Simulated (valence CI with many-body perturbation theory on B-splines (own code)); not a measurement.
## Energy levels of At²⁺

Calculated by valence CI with perturbative core correlation (CI+MBPT): five valence electrons over a frozen Dirac-Fock core [Xe] 4f14 5d10, a basis of 11 s, 11 p, 10 d, 8 f, 5 g, 2 h functions for each j, with the one-electron correlation potential Σ1 (screened to all orders), the two-electron term Σ2, the three-electron term Σ3, Breit, model QED; selected single and double excitations, second order for the rest, scaled by the run's own slope (own B-spline code, finite nucleus).

No measured levels were compared; by estimate levels hold to about 250 cm⁻¹ or 0.2 % of their energy and the worst to 1 %, as in measured heavy ions of charge 2 to 7. Among the levels kept, up to 3100 cm⁻¹ of a level comes from second order outside the variational space, and about a tenth of that is noise between levels of different J, which matters for small intervals.

Levels 91 to 135 of 151, with energies above the lowest level, (6s^2 6p1/2^2 6p3/2) J=3/2. "Leading %" is the weight of the configuration and term that name the level; weights of strongly mixed levels are sums over their largest components and can fall short. In the jj column 3d3/2^4 stands for four electrons in 3d with j = 3/2. Lifetimes count E1, E2, E3, M1 and M2 decay at the calculated energies, and are blank where another channel may lead or the interval is too uncertain; long ones can be off by a factor of two.

| No. | Configuration | Term | J | E (cm⁻¹) | Leading % | g | Lifetime | Second component | Leading jj |
| --- | --- | --- | --- | --- | --- | --- | --- | --- | --- |
| 91 | 6s2.6p2.6d | 2D | 3/2 | 175414 | 32 | 0.903 | 143 ps | 12 % 6s2.6p2.7d 4F | 6s^2 6p3/2^2 6d3/2 (40 %) |
| 92 | 6s2.6p2.6d | 2D | 3/2 | 176803 | 45 | 1.028 | 133 ps | 7 % 6s2.6p2.6d 2P | 6s^2 6p3/2^2 6d5/2 (36 %) |
| 93 | 6s2.6p2.9p | 4D° | 1/2 | 176946 | 41 | 0.666 | 18.3 ns | 36 % 6s2.6p2.9p 2P° | 6s^2 6p1/2^2 9p1/2 (92 %) |
| 94 | 6s2.6p2.6d | 2D | 5/2 | 178268 | 38 | 1.190 | 114 ps | 12 % 6s2.6p2.6d 2F | 6s^2 6p3/2^2 6d5/2 (70 %) |
| 95 | 6s2.6p2.9p | 2P° | 3/2 | 178591 | 23 | 1.333 | 11.2 ns | 21 % 6s2.6p2.9p 4D° | 6s^2 6p1/2^2 9p3/2 (91 %) |
| 96 | 6s2.6p2.8s | 2D | 5/2 | 179169 | 48 | 1.373 | 645 ps | 41 % 6s2.6p2.8s 4P | 6s^2 6p1/2 6p3/2 8s (88 %) |
| 97 | 6s2.6p2.7p | 2P° | 3/2 | 179195 | 29 | 1.379 | 3.65 ns | 20 % 6s2.6p2.7p 2D° | 6s^2 6p3/2^2 7p1/2 (87 %) |
| 98 | 6s2.6p2.8s | 2D | 3/2 | 179399 | 41 | 1.050 | 293 ps | 31 % 6s2.6p2.8s 2P | 6s^2 6p1/2 6p3/2 8s (75 %) |
| 99 | 6s2.6p2.7d | 4F | 5/2 | 179568 | 57 | 1.072 | 724 ps | 11 % 6s2.6p2.7d 2F | 6s^2 6p1/2 6p3/2 7d3/2 (85 %) |
| 100 | 6s2.6p2.7p | 2D° | 5/2 | 179581 | 37 | 1.159 | 4.25 ns | 29 % 6s2.6p2.7p 2F° | 6s^2 6p3/2^2 7p1/2 (89 %) |
| 101 | 6s2.6p2.7d | 4D | 1/2 | 179766 | 73 | 0.336 | 589 ps | 10 % 6s2.6p2.7d 2P | 6s^2 6p1/2 6p3/2 7d3/2 (89 %) |
| 102 | 6s2.6p2.7d | 4F | 7/2 | 179788 | 50 | 1.293 | 1.35 ns | 34 % 6s2.6p2.7d 4D | 6s^2 6p1/2 6p3/2 7d5/2 (93 %) |
| 103 | 6s2.6p2.7d | 4D | 3/2 | 180292 | 19 | 1.100 | 227 ps | 17 % 6s2.6p2.7d 4F | 6s^2 6p1/2 6p3/2 7d3/2 (53 %) |
| 104 | 6s2.6p2.7f | 4G° | 5/2 | 180769 | 32 | 0.855 | 7.36 ns | 19 % 6s2.6p2.7f 2F° | 6s^2 6p1/2^2 7f5/2 (90 %) |
| 105 | 6s2.6p2.7f | 2F° | 7/2 | 181061 | 26 | 1.144 | 7.05 ns | 18 % 6s2.6p2.7f 4F° | 6s^2 6p1/2^2 7f7/2 (90 %) |
| 106 | 6s2.6p2.7d | 2F | 5/2 | 181318 | 46 | 1.176 | 338 ps | 34 % 6s2.6p2.7d 4P | 6s^2 6p1/2 6p3/2 7d5/2 (81 %) |
| 107 | 6s2.6p2.7d | 2P | 3/2 | 182566 | 27 | 1.156 | 222 ps | 20 % 6s2.6p2.7d 4D | 6s^2 6p1/2 6p3/2 7d5/2 (73 %) |
| 108 | 6s2.6p2.8p | 2S° | 1/2 | 183059 | 25 | 1.428 | 5.61 ns | 21 % 6s2.6p2.8p 4P° | 6s^2 6p1/2 6p3/2 8p1/2 (62 %) |
| 109 | 6s2.6p2.7d | 2F | 7/2 | 183541 | 35 | 1.131 | 1.86 ns | 27 % 6s2.6p2.7d 2G | 6s^2 6p1/2 6p3/2 7d3/2 (77 %) |
| 110 | 6s2.6p2.7p | 2D° | 5/2 | 183718 | 47 | 1.306 | 2.26 ns | 33 % 6s2.6p2.7p 4P° | 6s^2 6p3/2^2 7p3/2 (91 %) |
| 111 | 6s2.6p2.8p | 4D° | 3/2 | 183994 | 55 | 1.237 | 12.7 ns | 18 % 6s2.6p2.8p 2P° | 6s^2 6p1/2 6p3/2 8p1/2 (92 %) |
| 112 | 6s2.6p2.7p | 2P° | 1/2 | 184044 | 30 | 1.229 | 3.10 ns | 20 % 6s2.6p2.7p 2S° | 6s^2 6p3/2^2 7p3/2 (56 %) |
| 113 | 6s2.6p2.7p | 4D° | 7/2 | 184203 | 48 | 1.290 | 2.16 ns | 44 % 6s2.6p2.7p 2F° | 6s^2 6p3/2^2 7p3/2 (89 %) |
| 114 | 6s2.6p2.7d | 2G | 9/2 | 184499 | 46 | 1.208 | 2.24 ns | 41 % 6s2.6p2.7d 4F | 6s^2 6p1/2 6p3/2 7d5/2 (85 %) |
| 115 | 6s2.6p2.7d | 2F | 5/2 | 184721 | 36 | 1.105 | 471 ps | 24 % 6s2.6p2.7d 2D | 6s^2 6p1/2 6p3/2 7d3/2 (79 %) |
| 116 | 6s2.6p2.10s | 4P | 1/2 | 184959 | 49 | 1.991 | 1.70 ns | 24 % 6s2.6p2.10s 2P | 6s^2 6p1/2^2 10s (92 %) |
| 117 | 6s2.6p2.6g | 4H | 7/2 | 185152 | 31 | 0.889 | 4.76 ns | 20 % 6s2.6p2.6g 2G | 6s^2 6p1/2^2 6g7/2 (94 %) |
| 118 | 6s2.6p2.6h | 2H° | 11/2 | 185170 | 27 | 1.091 | 7.14 ns | 21 % 6s2.6p2.6h 4G° | 6s^2 6p1/2^2 6h11/2 (94 %) |
| 119 | 6s2.6p2.6g | 2G | 9/2 | 185174 | 27 | 1.119 | 4.60 ns | 18 % 6s2.6p2.6g 4F | 6s^2 6p1/2^2 6g9/2 (87 %) |
| 120 | 6s2.6p2.6h | 2H° | 9/2 | 185197 | 30 | 0.909 | 7.11 ns | 30 % 6s2.6p2.6h 4I° | 6s^2 6p1/2^2 6h9/2 (94 %) |
| 121 | 6s2.6p2.7d | 2P | 3/2 | 185561 | 31 | 1.331 | 349 ps | 30 % 6s2.6p2.7d 4P | 6s^2 6p1/2 6p3/2 7d3/2 (80 %) |
| 122 | 6s2.6p2.7d | 4P | 1/2 | 185828 | 40 | 1.825 | 347 ps | 26 % 6s2.6p2.7d 2P | 6s^2 6p1/2 6p3/2 7d3/2 (91 %) |
| 123 | 6s2.6p2.9d | 4F | 3/2 | 186030 | 31 | 0.818 | 1.49 ns | 29 % 6s2.6p2.9d 2D | 6s^2 6p1/2^2 9d3/2 (83 %) |
| 124 | 6s2.6p2.7d | 2D | 5/2 | 186036 | 51 | 1.245 | 416 ps | 13 % 6s2.6p2.7d 4D | 6s^2 6p1/2 6p3/2 7d5/2 (74 %) |
| 125 | 6s2.6p2.8p | 4D° | 5/2 | 186460 | 59 | 1.404 | 7.67 ns | 23 % 6s2.6p2.8p 4P° | 6s^2 6p1/2 6p3/2 8p3/2 (92 %) |
| 126 | 6s2.6p2.7d | 2F | 7/2 | 186615 | 56 | 1.107 | 357 ps | 25 % 6s2.6p2.7d 2G | 6s^2 6p1/2 6p3/2 7d5/2 (77 %) |
| 127 | 6s2.6p2.8p | 2D° | 3/2 | 186625 | 47 | 1.320 | 6.02 ns | 28 % 6s2.6p2.8p 4S° | 6s^2 6p1/2 6p3/2 8p3/2 (80 %) |
| 128 | 6s2.6p2.9d | 4D | 5/2 | 186884 | 16 | 1.183 | 906 ps | 16 % 6s2.6p2.9d 2D | 6s^2 6p1/2^2 9d5/2 (73 %) |
| 129 | 6s2.6p2.8p | 4P° | 1/2 | 187001 | 41 | 1.625 | 8.54 ns | 34 % 6s2.6p2.8p 2P° | 6s^2 6p1/2 6p3/2 8p3/2 (89 %) |
| 130 | 6s2.6p2.7d | 2D | 3/2 | 187431 | 53 | 0.898 | 304 ps | 14 % 6s2.6p2.7d 2P | 6s^2 6p1/2 6p3/2 7d5/2 (69 %) |
| 131 | 6s2.6p2.10p | 4D° | 1/2 | 187817 | 41 | 0.672 | 26.3 ns | 36 % 6s2.6p2.10p 2P° | 6s^2 6p1/2^2 10p1/2 (92 %) |
| 132 | 6s2.6p2.7d | 2P | 1/2 | 187876 | 59 | 1.105 | 356 ps | 22 % 6s2.6p2.7d 2S | 6s^2 6p1/2 6p3/2 7d5/2 (84 %) |
| 133 | 6s2.6p2.7p | 2P° | 3/2 | 188350 | 25 | 1.284 | 4.47 ns | 18 % 6s2.6p2.8p 4P° | 6s^2 6p3/2^2 7p3/2 (40 %) |
| 134 | 6s2.6p2.8p | 2F° | 5/2 | 188471 | 34 | 1.145 | 12.7 ns | 34 % 6s2.6p2.8p 2D° | 6s^2 6p1/2 6p3/2 8p1/2 (90 %) |
| 135 | 6s2.6p2.10p | 2P° | 3/2 | 188864 | 23 | 1.330 | 14.3 ns | 20 % 6s2.6p2.10p 4D° | 6s^2 6p1/2^2 10p3/2 (87 %) |

Where two levels of one J and parity lie close, their mixing, g and order are uncertain.

Run time: the run behind this took 10 min on one thread of Intel Xeon at 2.3 GHz. The host was shared with other jobs.
